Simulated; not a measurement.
Relaxation of CH$_{4}$O$_{2}$SSi (9 atoms, charge 0, multiplicity 1), to a largest force component of 0.02 eV/Å in at most 50 steps.

Computed with RKS PBE0-D4/def2-SVP.

```xyz
9
Properties=species:S:1:pos:R:3
O 0.363 0.886 1.548
Si 0.919 -0.121 0.410
O -0.031 -0.044 -0.974
C -1.213 -0.405 -1.002
S -2.071 -0.296 -2.474
H 0.575 1.874 1.417
H 2.338 0.289 0.112
H 0.918 -1.474 0.951
H -0.026 0.241 -1.922
```

Q: Where does it end, and by what steps?

A: It converged. The force dipped under the threshold on the way, but the program's further checks kept it going. After 41 steps the energy has fallen by 3.016 eV; H9 moved furthest, 1.66 Å. The start is strongly strained (largest force component 11 eV/Å), so its close contacts needn't be bonds. Parted: O3–C4 (1.24 → 3.16 Å).

```tsv
step	energy less start (eV)	largest force component (eV/Å)	accepted
0	0.0000	11.234	yes
2	-1.7854	1.304	yes
4	-1.9891	0.692	yes
6	-2.3268	1.895	yes
8	-2.8418	0.898	yes
10	-2.9545	0.469	yes
12	-2.9985	0.175	yes
14	-3.0039	0.049	yes
16	-3.0051	0.032	yes
18	-3.0057	0.065	yes
20	-3.0061	0.061	yes
22	-3.0067	0.200	yes
24	-3.0076	0.081	yes
26	-2.9967	0.828	no
28	-3.0091	0.268	yes
30	-3.0119	0.082	yes
32	-3.0033	0.693	no
34	-3.0144	0.054	yes
36	-3.0153	0.185	yes
38	-3.0162	0.019	yes
40	-3.0164	0.027	yes
41	-3.0165	0.017	yes
```

```xyz
9
Properties=species:S:1:pos:R:3
O -0.103 0.690 1.115
Si 1.084 -0.078 0.244
O 0.920 0.158 -1.396
C -1.953 -1.050 -0.866
S -3.000 -0.128 -1.510
H -0.115 1.651 1.084
H 2.431 0.463 0.630
H 0.955 -1.513 0.569
H 1.552 0.756 -1.802
```

Whether the end is a true minimum wasn't checked by a vibrational analysis.

Run time: 36 s on 2 threads of AMD EPYC 9R45 96-Core Processor (Zen 5), on a shared host, peak memory 0.23 GiB.
